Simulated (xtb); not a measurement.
xtb input (GFN1-xTB):

```bash
xtb mol.xyz --gfn 1 --sp --chrg 1 --uhf 1
```
mol.xyz:
```
3

Ge    -0.00111275     0.00073862     0.04560348
H      0.02372375    -1.36442459    -0.70760372
H      0.01188437     1.34078877    -0.75170776
```

Output:

```
           -------------------------------------------------
          |                Calculation Setup                |
           -------------------------------------------------

           -------------------------------------------------
          |                 G F N 1 - x T B                 |
           -------------------------------------------------

        Reference                      10.1021/acs.jctc.7b00118
      * Hamiltonian:
        H0-scaling (s, p, d)           1.850000    2.250000    2.000000
        zeta-weighting                 0.000000
      * Dispersion:
        s8                             2.400000
        a1                             0.630000
        a2                             5.000000
        s9                             0.000000
      * Repulsion:
        kExp                           1.500000
        rExp                           1.000000
      * Coulomb:
        alpha                          2.000000
        third order                    atomic
        anisotropic                    false
      * Halogen bond correction:
        rad-scale                      1.300000
        damping                        0.440000

          ...................................................
          :                      SETUP                      :
          :.................................................:
          :  # basis functions                  14          :
          :  # atomic orbitals                  13          :
          :  # shells                            7          :
          :  # electrons                         5          :
          :  # halogen bonds                     0          :
          :  max. iterations                   250          :
          :  Hamiltonian                  GFN1-xTB          :
          :  restarted?                      false          :
          :  GBSA solvation                  false          :
          :  PC potential                    false          :
          :  electronic temp.          300.0000000     K    :
          :  accuracy                    1.0000000          :
          :  -> integral cutoff          0.2500000E+02      :
          :  -> integral neglect         0.1000000E-07      :
          :  -> SCF convergence          0.1000000E-05 Eh   :
          :  -> wf. convergence          0.2000000E-04 e    :
          :  Broyden damping             0.4000000          :
          :  net charge                          1          :
          :  unpaired electrons                  1          :
          ...................................................

 iter      E             dE          RMSdq      gap      omega  full diag
   1     -2.1460838 -0.214608E+01  0.459E+00    2.39       0.0  T
   2     -2.1673476 -0.212637E-01  0.118E+00    2.11       1.0  T
   3     -2.1689263 -0.157872E-02  0.206E-01    1.92       1.0  T
   4     -2.1691546 -0.228284E-03  0.592E-02    1.93       1.0  T
   5     -2.1691552 -0.620306E-06  0.235E-02    1.92       2.5  T
   6     -2.1691561 -0.892471E-06  0.285E-03    1.92      20.3  T
   7     -2.1691561 -0.154159E-07  0.124E-05    1.92    4672.9  T
   8     -2.1691561 -0.498712E-12  0.528E-06    1.92   10943.9  T

   *** convergence criteria satisfied after 8 iterations ***

         #    Occupation            Energy/Eh            Energy/eV
      -------------------------------------------------------------
         1        2.0000           -0.9141551             -24.8754
         2        2.0000           -0.7303413             -19.8736
         3        1.0000           -0.6490943             -17.6628 (HOMO)
         4                         -0.5784428             -15.7402 (LUMO)
         5                         -0.5354988             -14.5717
         6                         -0.5287396             -14.3877
         7                         -0.5181992             -14.1009
         8                         -0.5181992             -14.1009
       ...                                ...                  ...
        13                          0.1533743               4.1735
      -------------------------------------------------------------
                  HL-Gap            0.0706516 Eh            1.9225 eV
             Fermi-level           -0.6517432 Eh          -17.7348 eV

 SCC (total)                   0 d,  0 h,  0 min,  0.003 sec
 SCC setup                      ...        0 min,  0.000 sec (  4.273%)
 Dispersion                     ...        0 min,  0.000 sec (  2.457%)
 classical contributions        ...        0 min,  0.000 sec (  1.562%)
 integral evaluation            ...        0 min,  0.001 sec ( 21.291%)
 iterations                     ...        0 min,  0.001 sec ( 46.378%)
 molecular gradient             ...        0 min,  0.000 sec ( 15.789%)
 printout                       ...        0 min,  0.000 sec (  7.633%)

         :::::::::::::::::::::::::::::::::::::::::::::::::::::
         ::                     SUMMARY                     ::
         :::::::::::::::::::::::::::::::::::::::::::::::::::::
         :: total energy              -2.160378996683 Eh    ::
         :: gradient norm              0.006479655121 Eh/a0 ::
         :: HOMO-LUMO gap              1.922527247723 eV    ::
         ::.................................................::
         :: SCC energy                -2.169156083619 Eh    ::
         :: -> electrostatic           0.134355210397 Eh    ::
         :: repulsion energy           0.009098177284 Eh    ::
         :: dispersion energy         -0.000321090347 Eh    ::
         :: halogen bond corr.         0.000000000000 Eh    ::
         :: add. restraining           0.000000000000 Eh    ::
         :: total charge               1.000000000000 e     ::
         :::::::::::::::::::::::::::::::::::::::::::::::::::::

           -------------------------------------------------
          |                Property Printout                |
           -------------------------------------------------

    * Orbital Energies and Occupations

         #    Occupation            Energy/Eh            Energy/eV
      -------------------------------------------------------------
         1        2.0000           -0.9141551             -24.8754
         2        2.0000           -0.7303413             -19.8736
         3        1.0000           -0.6490943             -17.6628 (HOMO)
         4                         -0.5784428             -15.7402 (LUMO)
         5                         -0.5354988             -14.5717
         6                         -0.5287396             -14.3877
         7                         -0.5181992             -14.1009
         8                         -0.5181992             -14.1009
         9                         -0.5181992             -14.1009
        10                         -0.3173545              -8.6357
        11                         -0.3123056              -8.4983
        12                         -0.1096364              -2.9834
        13                          0.1533743               4.1735
      -------------------------------------------------------------
                  HL-Gap            0.0706516 Eh            1.9225 eV
             Fermi-level           -0.6517432 Eh          -17.7348 eV

  Mulliken/CM5 charges         n(s)   n(p)   n(d)
     1Ge    0.75373  0.64251   1.765  1.324  0.157
     2H     0.12313  0.17875   0.877  0.000  0.000
     3H     0.12313  0.17875   0.877  0.000  0.000

Wiberg/Mayer (AO) data.
largest (>0.10) Wiberg bond orders for each atom

 ---------------------------------------------------------------------------
     #   Z sym  total        # sym  WBO       # sym  WBO       # sym  WBO
 ---------------------------------------------------------------------------
     1  32 Ge   1.731 --     2 H    0.865     3 H    0.865
Note: The following floating-point exceptions are signalling: IEEE_DENORMAL
normal termination of xtb
     2   1 H    0.962 --     1 Ge   0.865
     3   1 H    0.962 --     1 Ge   0.865
 ---------------------------------------------------------------------------

Topologies differ in total number of bonds
Writing topology from bond orders to xtbtopo.mol

 dipole moment from electron density (au)
     X       Y       Z
   0.0033  -0.0022  -0.1349  total (Debye):    0.343

           -------------------------------------------------
          | TOTAL ENERGY               -2.160378996683 Eh   |
          | GRADIENT NORM               0.006479655121 Eh/α |
          | HOMO-LUMO GAP               1.922527247723 eV   |
           -------------------------------------------------

------------------------------------------------------------------------
------------------------------------------------------------------------
 total:
 SCF:
```
